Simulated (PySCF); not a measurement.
Isomers of C4H17NSi3, one GFN2-xTB conformer each. Single-point energies are computed at PBE0/pcSseg-1 (PySCF, gas phase, no added dispersion term), electronic only.

Task: Rank them by PBE0/pcSseg-1 energy, lowest first (kcal/mol).
A. `[CH3:1][N:2]([CH3:3])[SiH2:4][CH2:5][SiH2:6][CH2:7][SiH3:8]` with C1–N2–Si4–C5 -80°, N2–Si4–C5–Si6 179°, Si4–C5–Si6–C7 56°, C5–Si6–C7–Si8 55°
B. `[CH3:1][C:2]([CH3:3])([SiH3:4])[CH2:5][NH:6][SiH2:7][SiH3:8]` with C1–C2–C5–N6 -62°, C2–C5–N6–Si7 125°, C5–N6–Si7–Si8 -168°
C. `[CH3:1][C:2]([CH3:3])([CH3:4])[SiH2:5][N:6]([SiH3:7])[SiH3:8]` with C2–Si5–N6–Si7 86°
D. `[CH3:1][CH2:2][SiH2:3][Si@@H:4]([CH2:5][CH3:6])[SiH2:7][NH2:8]` with C1–C2–Si3–Si4 178°, C2–Si3–Si4–C5 -179°, Si3–Si4–C5–C6 180°, Si3–Si4–Si7–N8 -70°, Si4–Si7–N8–H -52° and 171°
E. `[CH3:1][N:2]([CH3:3])[SiH2:4][SiH2:5][CH2:6][CH2:7][SiH3:8]` with C1–N2–Si4–Si5 41°, N2–Si4–Si5–C6 -89°, Si4–Si5–C6–C7 -176°, Si5–C6–C7–Si8 -177°
F. `[CH3:1][NH:2][Si@H:3]([SiH2:4][SiH3:5])[CH:6]([CH3:7])[CH3:8]` with C1–N2–Si3–Si4 -52°, N2–Si3–Si4–Si5 172°, N2–Si3–C6–C7 -165°
G. `[CH3:1][CH2:2][Si:3]([SiH3:4])([SiH3:5])[N:6]([CH3:7])[CH3:8]` with C1–C2–Si3–Si4 177°, C2–Si3–N6–C7 -166°
H. `[CH3:1][CH:2]([CH3:3])[N:4]([SiH3:5])[SiH2:6][CH2:7][SiH3:8]` with C1–C2–N4–Si5 134°, C2–N4–Si6–C7 -151°, N4–Si6–C7–Si8 -179°
I. `[CH3:1][CH2:2][Si:3]([CH3:4])([CH3:5])[N:6]([SiH3:7])[SiH3:8]` with C1–C2–Si3–C4 -67°, C2–Si3–N6–Si7 68°
J. `[CH3:1][C:2]([CH3:3])([CH2:4][SiH2:5][SiH3:6])[NH:7][SiH3:8]` with C1–C2–C4–Si5 -176°, C2–C4–Si5–Si6 54°, C1–C2–N7–Si8 -78°

Result: I (0.0), C (20.3), D (33.8), H (35.2), A (42.1), F (46.6), J (50.9), G (52.8), B (58.0), E (58.6).

As drawn, the highest has an Si–Si bond, which the lowest lacks. Neighbours under 2.5 kcal/mol apart (CC[SiH2][Si@@H](CC)[SiH2]N and CC(C)N([SiH3])[SiH2]C[SiH3]; CC(C)(C[SiH2][SiH3])N[SiH3] and CC[Si]([SiH3])([SiH3])N(C)C; CC(C)([SiH3])CN[SiH2][SiH3] and CN(C)[SiH2][SiH2]CC[SiH3]) can change places with a better method, another conformer or zero-point energy. GFN2-xTB itself gives, in the same order: 13.9, 0.0, 62.9, 18.0, 48.2, 56.3, 35.8, 56.4, 41.4, 50.4. GFN2-xTB puts CC(C)(C)[SiH2]N([SiH3])[SiH3] lowest instead; measured from each level's own lowest isomer, the values differ by up to 29.1 kcal/mol (CC[SiH2][Si@@H](CC)[SiH2]N: 62.9 against 33.8).

Task: Which frontier levels, dipoles and rotational constants go with these structures?

Result: 
| SMILES | HOMO (eV, PBE0/pcSseg-1) | LUMO (eV) | dipole (D) | A, B, C (MHz) |
| --- | --- | --- | --- | --- |
| CC[Si](C)(C)N([SiH3])[SiH3] | -7.09 | 0.19 | 0.62 | 1189, 906.6, 843.7 |
| CC(C)(C)[SiH2]N([SiH3])[SiH3] | -7.17 | -0.04 | 0.63 | 1685, 771.1, 663.2 |
| CC[SiH2][Si@@H](CC)[SiH2]N | -7.18 | -0.24 | 1.29 | 1483, 596.9, 477.7 |
| CC(C)N([SiH3])[SiH2]C[SiH3] | -6.73 | 0.51 | 1.02 | 1744, 601.5, 509.9 |
| CN(C)[SiH2]C[SiH2]C[SiH3] | -6.19 | 0.60 | 0.87 | 1881, 515.0, 440.8 |
| CN[Si@H]([SiH2][SiH3])C(C)C | -6.49 | -0.27 | 1.53 | 1229, 766.6, 547.3 |
| CC(C)(C[SiH2][SiH3])N[SiH3] | -6.97 | 0.27 | 1.86 | 1348, 881.9, 622.8 |
| CC[Si]([SiH3])([SiH3])N(C)C | -6.19 | -0.40 | 1.43 | 970.8, 917.6, 835.5 |
| CC(C)([SiH3])CN[SiH2][SiH3] | -6.74 | -0.11 | 0.91 | 2025, 521.9, 473.5 |
| CN(C)[SiH2][SiH2]CC[SiH3] | -6.27 | 0.02 | 0.90 | 2532, 386.0, 357.3 |

Task: As an exercise, what shares would exp(−E/RT) give at 2000 K from these electronic energies alone (no entropy, no degeneracies)?

Result: RT = 3.974 kcal/mol: CC[Si](C)(C)N([SiH3])[SiH3] 99.4 %, CC(C)(C)[SiH2]N([SiH3])[SiH3] 0.6 %, CC[SiH2][Si@@H](CC)[SiH2]N under 0.1 %, CC(C)N([SiH3])[SiH2]C[SiH3] under 0.1 %, CN(C)[SiH2]C[SiH2]C[SiH3] under 0.1 %, CN[Si@H]([SiH2][SiH3])C(C)C under 0.1 %, CC(C)(C[SiH2][SiH3])N[SiH3] under 0.1 %, CC[Si]([SiH3])([SiH3])N(C)C under 0.1 %, CC(C)([SiH3])CN[SiH2][SiH3] under 0.1 %, CN(C)[SiH2][SiH2]CC[SiH3] under 0.1 %.

Run times: 10 timed runs behind this (PBE0/pcSseg-1 NMR shielding; inputs of 25 atoms) took 50 s to 3.9 min of wall time each (median 1.9 min), on one thread of various Arm Neoverse and Intel Xeon processors (where recorded). Some hosts were shared with other jobs, which can slow a run.
